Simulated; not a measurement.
Rb II, configuration [Ar] 3d10 4s2 4p5 4f1 (not the ground configuration).

Method: scalar-relativistic Kohn-Sham, exchange-only LDA, spin-unpolarised, spherical densities, finite nucleus; Fermi nuclear charge, rms radius 4.2036 fm; computed with a radial shooting solver on a logarithmic mesh with Libxc functionals.

Energy parts (Ry):
part                    energy
total              -5946.55027
kinetic             6093.06878
electron-nucleus  -14309.14099
Hartree             2455.93019
exchange            -186.40825

Orbitals (lengths in bohr, moments of r in powers of bohr; r(max) is where P^2 peaks; r(90%) holds 90 % of the orbital's charge):
orbital  occ.  eigenvalue (Ry)       <r^4>  r(90%)      <r>   r(max)
1s          2        -1104.239  0.00001240  0.0722  0.04034  0.02632
2s          2        -148.4684    0.002412   0.275   0.1781   0.1498
2p          6        -131.8566    0.001737   0.253   0.1552   0.1196
3s          2        -22.90727      0.1427   0.760   0.5117   0.4515
3p          6        -17.58073      0.1667   0.791   0.5195   0.4466
3d         10         -8.73861      0.2379   0.857   0.5255   0.3921
4s          2         -3.35034       8.216    2.09    1.424    1.246
4p          5         -2.13316       15.74    2.46    1.645    1.398
4f          1         -0.14931       13390    13.4    9.162    8.188

The highest occupied level is 4f at -2.031 eV. Summed over all electrons, <r^2> = 120.5 bohr^2, which gives a Langevin (diamagnetic) susceptibility term of -95.5 x 10^-6 cm^3/mol.

The run behind this needed 0.1 s on one thread (processor not recorded).
